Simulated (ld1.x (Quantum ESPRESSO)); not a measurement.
**Scattering properties, PAW potential for Tm**

```json
{
  "Element": "thulium",
  "Generator": "ld1.x (Quantum ESPRESSO) 7.5",
  "Type": "PAW",
  "Functional": "revPBE",
  "Relativity": "fully relativistic",
  "Frozen core": "[Kr] 4d10 4f12",
  "Valence charge": "11",
  "Reference configuration": "5s2 5p6 5d1.5 6s1.5 6p0",
  "Partial waves": "5s (bound): rcut 1.55, rcutus 1.80 bohr; 6s (bound): rcut 1.55, rcutus 1.80 bohr; 5p (bound): rcut 2.05, rcutus 2.85 bohr; 6p (bound, empty): rcut 2.05, rcutus 2.85 bohr; 5d (bound): rcut 1.70, rcutus 2.20 bohr; 5d channel at 0.25 Ry: rcut 1.70, rcutus 2.20 bohr",
  "Local potential": "all-electron potential smoothed inside 2.80 bohr (lloc = -2)",
  "Core correction": "Bessel-smoothed model core inside 1.80 bohr",
  "Augmentation charge": "PSQ, inside the norm-conserving radii"
}
```

Open shells are filled in proportion to 2j + 1 (rel_dist='average').

The phase is arctan(r·u′/u) with u = r·R(r), unwrapped; energies in Ry, scanned from -6 to 5 Ry. A pole is an energy at which the radial function vanishes at the test radius. The pseudo phase is shifted by a multiple of π to meet the all-electron one at the reference energy, and phase errors are pseudo minus all-electron; the curves can meet again beyond the range given. Levels narrower than the energy grid can be missing from the lists of poles.

```csv
channel,radius (bohr),reference energy (Ry),"poles, all-electron","poles, pseudo",unbroken range about the reference energy with phases within 0.05 rad,phase error 1 Ry above the reference energy (rad)
s,3.11,-0.31,"-4.17, 1.53","-4.17, 1.53",below 4.2,+0.000
p1/2,3.11,-0.11,"-2.46, 2.50","-2.46, 2.47",the whole range,-0.002
p3/2,3.11,-0.09,"-1.99, 2.87","-1.99, 2.79",below 4.7,-0.007
d3/2,3.11,-0.13,"0.39, 4.89","0.39, 4.96",the whole range,+0.000
d5/2,3.11,-0.11,"0.45, 5.00",0.45,the whole range,+0.000
```

The ghost test of this file was not conclusive.

Phases in the d5/2 channel:

```
E (Ry)  all-electron  pseudo
 -6.00         1.439   1.439
 -5.74         1.436   1.436
 -5.48         1.432   1.432
 -5.22         1.429   1.429
 -4.96         1.425   1.425
 -4.70         1.421   1.421
 -4.44         1.417   1.417
 -4.18         1.412   1.412
 -3.92         1.406   1.406
 -3.66         1.400   1.400
 -3.40         1.394   1.394
 -3.14         1.386   1.386
 -2.88         1.377   1.377
 -2.62         1.367   1.367
 -2.36         1.355   1.355
 -2.10         1.341   1.341
 -1.84         1.323   1.323
 -1.58         1.300   1.300
 -1.32         1.268   1.268
 -1.06         1.220   1.220
 -0.80         1.140   1.140
 -0.54         0.966   0.966
 -0.28         0.367   0.367
 -0.02        -0.999  -0.999
  0.24        -1.440  -1.440
  0.50        -1.593  -1.593
  0.76        -1.683  -1.683
  1.02        -1.756  -1.756
  1.28        -1.833  -1.833
  1.54        -1.932  -1.932
  1.80        -2.090  -2.089
  2.06        -2.401  -2.397
  2.32        -3.071  -3.059
  2.58        -3.834  -3.822
  2.84        -4.213  -4.206
  3.10        -4.392  -4.386
  3.36        -4.491  -4.487
  3.62        -4.555  -4.551
  3.88        -4.600  -4.597
  4.14        -4.635  -4.631
  4.40        -4.662  -4.659
  4.66        -4.686  -4.682
  4.92        -4.707  -4.702
```

The calculation behind this took 1.9 s on one thread (processor not recorded).
